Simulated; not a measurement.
Consider the redistribution: `C#C[SiH2]CCl` + `N[CH2][ZnH]` → `C#C[SiH2]CN` + `Cl[CH2][ZnH]`.

Isolated molecules relaxed with PBE0-D4/def2-TZVP; ΔE leaves out vibrations. CBS: MP2 limit from def2 TZ/QZ plus the TZ coupled-cluster correction, frozen cores. Functionals use def2-TZVPP. Scalar relativity is left out up to krypton. Each species was taken in one conformer, which may not be the lowest.

`C#C[SiH2]CCl`:

Cartesian coordinates in Å:
```
C 2.268 0.591 -1.137
C 1.400 0.368 -0.330
Si 0.086 0.019 0.881
C -1.475 -0.528 -0.014
Cl -2.102 0.793 -1.033
H 3.033 0.792 -1.852
H 0.530 -1.084 1.773
H -0.198 1.234 1.679
H -1.285 -1.385 -0.661
H -2.258 -0.800 0.696
```

`N[CH2][ZnH]`:

```xyz
8

N     0.330   -0.715   -0.962
C    -0.531   -0.096    0.050
Zn    0.430    1.343    0.977
H     1.107   -1.198   -0.533
H    -0.178   -1.410   -1.499
H    -0.995   -0.806    0.751
H    -1.362    0.399   -0.467
H     1.199    2.483    1.682
```

`C#C[SiH2]CN`:

Cartesian coordinates in Å:
```
C 0.405 -2.678 -0.396
C 0.588 -1.608 0.131
Si 0.821 0.044 0.886
C -0.077 1.305 -0.179
N -1.473 0.923 -0.330
H 0.250 -3.629 -0.852
H 0.276 0.009 2.265
H 2.276 0.342 0.929
H -0.021 2.264 0.349
H 0.479 1.435 -1.122
H -1.550 0.012 -0.766
H -1.973 1.581 -0.915
```

`Cl[CH2][ZnH]`:

Cartesian coordinates in Å:
```
Cl -1.861 -0.544 0.318
C -0.149 -0.630 -0.246
Zn 0.661 1.066 0.291
H 0.289 -1.511 0.222
H -0.184 -0.797 -1.322
H 1.244 2.416 0.737
```

| level | ΔE (eV) |
| --- | --- |
| ωB97X-V | -0.19 |
| MP2/def2-TZVPP | -0.16 |
| SCS-MP2/def2-TZVPP | -0.16 |
| MP2/CBS(def2) | -0.17 |

(1) What does CCSD(T)/CBS give? (An estimate is asked.)

Largest T1 diagnostic among the species: 0.014.

Results:

(1) The calculation gave: -0.18 eV. The listed levels differ from it by -0.01, 0.02, 0.02, 0.01 eV.

In def2-TZVPP, CCSD(T) changes the Hartree–Fock value by +0.05 eV (the triples alone add +0.00 eV) and MP2 by +0.06 eV.

Wall times of runs on species here (6 to 12 atoms): PBE0-D4/def2-TZVPP single point (4 runs), 1.7 to 3.3 s each on 2 to 4 threads; wB97X-V/def2-TZVPP single point (4 runs), 3.8 to 8.5 s each on 2 to 4 threads; PBE0-D4/def2-TZVP relaxation (4 runs), 14 to 21 s each on 2 to 4 threads; CCSD(T)/def2-TZVPP single point (2 runs), 43 to 71 s each on 4 threads; PBE0-D4/def2-TZVP vibrational analysis (2 runs), 59 s to 1.8 min each on 2 threads. They ran on various AMD EPYC, Arm Neoverse and Intel Xeon processors. The hosts were shared, and the program was a development build.
